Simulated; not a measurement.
The radon ion Rn55+, 31 electrons, occupied as [Ar] 3d10 4s2 4p1.

Calculated with a radial shooting solver on a logarithmic mesh with Libxc functionals: scalar-relativistic Kohn-Sham, exchange-only LDA, spin-polarised, spherical densities, point nucleus; open shells are filled with parallel spins first (spin-orbit coupling, left out, can overturn this in heavy ions).

Energy parts (hartree):
part                   energy
total             -21145.6395
kinetic            24589.3899
electron-nucleus  -49085.7823
Hartree             3630.5442
exchange            -279.7913

Orbitals (lengths in bohr, moments of r in powers of bohr; <r^-3> diverges for s and p1/2):
orbital,occ.,eigenvalue (hartree),<r^-3>,<r^4>,<1/r>
1s up,1,-3738.914,-,2.780e-07,109.4
1s down,1,-3738.860,-,2.780e-07,109.4
2s up,1,-774.1458,-,0.00003897,25.78
2s down,1,-774.1121,-,0.00003897,25.78
2p up,3,-674.0496,36000,0.00003335,22.22
2p down,3,-674.0046,36000,0.00003335,22.22
3s up,1,-270.5018,-,0.001288,9.715
3s down,1,-270.4475,-,0.001286,9.717
3p up,3,-241.9486,8899,0.001431,8.706
3p down,3,-241.8880,8902,0.001428,8.708
3d up,5,-215.8273,1053,0.001051,8.139
3d down,5,-215.7734,1053,0.001050,8.140
4s up,1,-132.9332,-,0.01754,4.792
4s down,1,-132.6573,-,0.01753,4.796
4p up,1,-122.1113,3140,0.02053,4.404
4p down,0,-121.8316,3144,0.02053,4.406
4d up,0,-111.7520,368.8,0.02025,4.135
4d down,0,-111.4857,369.5,0.02024,4.138
5s up,0,-78.84190,-,0.1290,2.859
5s down,0,-78.68113,-,0.1296,2.854

The highest occupied level is 4p up at -3322.8 eV. Spin moment in Bohr magnetons: 1. Summed over all electrons, <r^2> = 0.8713 bohr^2, which gives a Langevin (diamagnetic) susceptibility term of -0.69 x 10^-6 cm^3/mol.

Time and hardware: the calculation behind this needed 0.21 s of wall time on one thread (processor not recorded).
